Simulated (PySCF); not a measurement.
## From a computed spectrum to the compound

A species of 7 atoms with charge 1 has these harmonic modes (PBE0, small Gaussian bases with core potentials, PySCF 2.14.0):

```csv
cm⁻¹,km/mol,symmetry
43,13.7,a1
48,3.7,e
48,3.7,e
134,0.5,e
134,0.5,e
147,0.0,a2
186,9.9,a1
212,0.5,e
212,0.5,e
428,15.9,a1
436,129.9,e
436,129.9,e
2254,467.8,e
2254,467.8,e
2268,61.9,a1
```

Problem. Which species is it, and in which structure?

Solution. [Ce(CN)3]+ (singlet):
```xyz
7

Ce    0.0000    0.0000   -0.3792
C     2.1139    0.0000    0.4394
N     3.1952    0.0000    0.8864
C    -1.0570    1.8307    0.4394
N    -1.5976    2.7671    0.8864
C    -1.0569   -1.8307    0.4394
N    -1.5976   -2.7672    0.8864
```
Ideal gas at 298.15 K and 1 bar: S = 425.9 J/(mol K), Cp = 122.8 J/(mol K), H − H(0 K) = 28.4 kJ/mol (rigid rotor, harmonic modes, spin degeneracy alone; the modes under 60 cm⁻¹ make these uncertain). 
 This is one of several that fit.

Run time: the PySCF run behind this (7 atoms in its input) took 37 s (wall time) on 2 threads of AMD EPYC 9B45 (Zen 5). The host was shared, so the time is rough.
